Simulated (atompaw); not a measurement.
Logarithmic derivatives: Md, PAW (atompaw)

atompaw 4.2.0.5 input, output lines left out:

```
Md 101
GGA-PBE scalarrelativistic loggrid 2001 logderivrange -7 5 301
7 7 6 5 0 0
7 0 1.5
7 1 0
6 2 0.5
5 3 13
0 0 0
c
c
c
c
c
v
v
c
c
c
c
v
v
c
c
c
v
c
v
3
3.00 2.65 2.95 2.85
n
n
y
1.7
n
y
0.5
n
custom rrkj gramschmidtortho sinc
bessel
1.85
1.90
2.00
2.65
3.00
3.00
0.90
0.90
```

The phase is arctan(r·u′/u) with u = r·R(r), unwrapped; energies in Ry, scanned from -7 to 5 Ry. A pole is an energy at which the radial function vanishes at the test radius. The pseudo phase is shifted by a multiple of π to meet the all-electron one at the reference energy, and phase errors are pseudo minus all-electron; the curves can meet again beyond the range given. Levels narrower than the energy grid can be missing from the lists of poles.

```
channel  radius (bohr)  reference energy (Ry)  poles, all-electron  poles, pseudo  unbroken range about the reference energy with phases within 0.05 rad  phase error 1 Ry above the reference energy (rad)
      s           3.01                  -0.31          -4.55, 1.76    -4.55, 1.77                                                        the whole range                                             +0.001
      p           3.01                  -0.07          -1.74, 3.65    -1.74, 3.94                                                        the whole range                                             +0.017
      d           3.01                  -0.04                 0.89           0.89                                                              below 3.1                                             -0.000
      f           3.01                  -0.41          -0.37, 3.78    -0.37, 3.96                                                        the whole range                                             -0.000
```

Phases in the p channel:

```
E (Ry)  all-electron  pseudo
 -7.00         1.439   1.439
 -6.76         1.437   1.437
 -6.52         1.434   1.434
 -6.28         1.431   1.431
 -6.04         1.428   1.428
 -5.80         1.424   1.425
 -5.56         1.421   1.421
 -5.32         1.417   1.417
 -5.08         1.412   1.413
 -4.84         1.408   1.408
 -4.60         1.402   1.403
 -4.36         1.397   1.397
 -4.12         1.390   1.390
 -3.88         1.382   1.383
 -3.64         1.373   1.374
 -3.40         1.363   1.363
 -3.16         1.350   1.350
 -2.92         1.332   1.333
 -2.68         1.306   1.307
 -2.44         1.262   1.262
 -2.20         1.145   1.145
 -1.96        -0.304  -0.303
 -1.72        -1.595  -1.595
 -1.48        -1.713  -1.713
 -1.24        -1.766  -1.766
 -1.00        -1.806  -1.805
 -0.76        -1.844  -1.844
 -0.52        -1.887  -1.886
 -0.28        -1.939  -1.939
 -0.04        -2.011  -2.011
  0.20        -2.116  -2.116
  0.44        -2.288  -2.287
  0.68        -2.596  -2.590
  0.92        -3.127  -3.110
  1.16        -3.717  -3.693
  1.40        -4.095  -4.074
  1.64        -4.302  -4.285
  1.88        -4.424  -4.409
  2.12        -4.504  -4.489
  2.36        -4.560  -4.546
  2.60        -4.602  -4.587
  2.84        -4.635  -4.620
  3.08        -4.662  -4.646
  3.32        -4.685  -4.668
  3.56        -4.705  -4.687
  3.80        -4.724  -4.703
  4.04        -4.741  -4.718
  4.28        -4.758  -4.732
  4.52        -4.775  -4.745
  4.76        -4.793  -4.758
  5.00        -4.812  -4.770
```

Time and hardware: the atompaw run behind this took 61 s of wall time on one thread (processor not recorded).
